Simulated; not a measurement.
Consider the formal exchange of groups at the Se–C bond: `C=C([SiH3])[SeH]` + `CC1=NCO1` → `[SeH]C1=NCO1` + `C=C(C)[SiH3]`.

Computed with an electronic-structure code on PBE0-D4/def2-TZVP structures; ΔE is electronic, products minus reactants. CCSD(T)/CBS adds triple-zeta CCSD(T) − MP2 to the extrapolated MP2 energy (def2 sets, frozen cores). For Se outer-core shells are correlated without core-valence functions, which leaves a few kJ/mol of doubt a bond. Scalar relativity is left out up to krypton. One conformer a species, not always the lowest.

| species | MP2/def2-TZVPP energy (Eh) |
| --- | --- |
| `C=C([SiH3])[SeH]` | -2768.74267 |
| `CC1=NCO1` | -246.79805 |
| `[SeH]C1=NCO1` | -2607.67175 |
| `C=C(C)[SiH3]` | -407.85792 |

(1) Work out ΔE.

Largest T1 diagnostic among the species: 0.014.

Answers

(1) ΔE = (-2607.67175) + (-407.85792) − (-2768.74267) − (-246.79805) = 0.01105 Eh = +29.0 kJ/mol. CCSD(T)/CBS gives +31.3 kJ/mol.

In def2-TZVPP, CCSD(T) changes the Hartree–Fock value by −3.6 kJ/mol (the triples alone add −0.9 kJ/mol) and MP2 changes it by −4.5 kJ/mol.

Wall times of runs on species here (8 to 12 atoms): PBE0-D4/def2-TZVPP single point (4 runs), 2.7 to 6 s each on 2 to 4 threads; PBE0-D4/def2-TZVP vibrational analysis (2 runs), 2.7 to 3 min each on 2 threads. They ran on various Arm Neoverse and Intel Xeon processors. The hosts were shared with other jobs. The program was a development build.
